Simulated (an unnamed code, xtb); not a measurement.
One start, two levels: C5H11Si (intended: SMILES [CH2][Si](C)(C)C=C), positions of Si2 and C3 exchanged.

```xyz
17

C      1.2134     0.8772     1.5715
Si     1.3347    -1.5047    -0.3953
C      0.2789    -0.0396     0.2637
C     -1.3371    -0.7781     0.9711
C     -0.0825     1.1431    -1.1710
C     -1.2822     1.4391    -1.6448
H      1.5283     0.4115     2.4877
H      1.5199     1.9011     1.4668
H      1.8621    -1.2313    -1.3050
H      0.7152    -2.3697    -0.6146
H      2.0793    -1.8061     0.3377
H     -1.1213    -1.5016     1.7520
H     -1.9666    -0.0036     1.4008
H     -1.9071    -1.2846     0.1989
H      0.7773     1.6138    -1.6343
H     -1.4365     2.1247    -2.4643
H     -2.1760     1.0087    -1.2210
```
Charge 0, spin multiplicity 2.

With GFN2-xTB (xtb) the first stationary point (minimum) lies 18.09 eV below the start; the silyl group moves from C3 to C1, giving an isomer of the intended structure (against the intended bonds: lost Si2–C3, Si2–C4, Si2–C5, C3–H9 …; formed C1–C3, Si2–H9, Si2–H10, Si2–H11 …); point group C1.

Problem. What does PBE0/def2-TZVP, unrestricted as run in the unnamed code give from the same start?

Solution. A different structure: the first stationary point (minimum) lies 12.14 eV below the start; the silyl group stays on C3, where the exchange put it, giving another isomer (against the intended bonds: lost C1–Si2, Si2–C4, Si2–C5, C3–H9 …; formed C1–C3, Si2–H9, Si2–H10, Si2–H11 …); point group C1.
Bonds (Å): C1–C3 1.476, C1–H7 1.083, C1–H8 1.083, Si2–C3 1.926, Si2–H9 1.486, Si2–H10 1.491, Si2–H11 1.488, C3–C4 1.527, C3–C5 1.496, C4–H12 1.092, C4–H13 1.094, C4–H14 1.092, C5–C6 1.328, C5–H15 1.089 (the first ones only); angles (°): C3–C1–H7 120.2, C3–C1–H8 120.9, H7–C1–H8 118.3, C3–Si2–H9 109.6, C3–Si2–H10 110.6, C3–Si2–H11 109.1, H9–Si2–H10 109.2, H9–Si2–H11 109.4, H10–Si2–H11 108.9, C1–C3–Si2 103.1, C1–C3–C4 112.8, C1–C3–C5 112.1, Si2–C3–C4 108.1, Si2–C3–C5 105.3 (the first ones only). GFN2-xTB: This xTB method has no spin polarisation; the multiplicity only sets the occupations.
PBE0: Another start of this set ends 1.21 eV lower at this level (the intended structure, SMILES [CH2][Si](C)(C)C=C; C1).
PBE0: <S²> = 0.76. Bonds are judged by distance (1.2 times the sum of covalent radii, 1.32 for bridging hydrogen, 1.5 where pieces are held stiffly; atoms across a flat four-ring of two O, N, S or halogen bridges, and doubly bridged s-block atoms, are not joined).
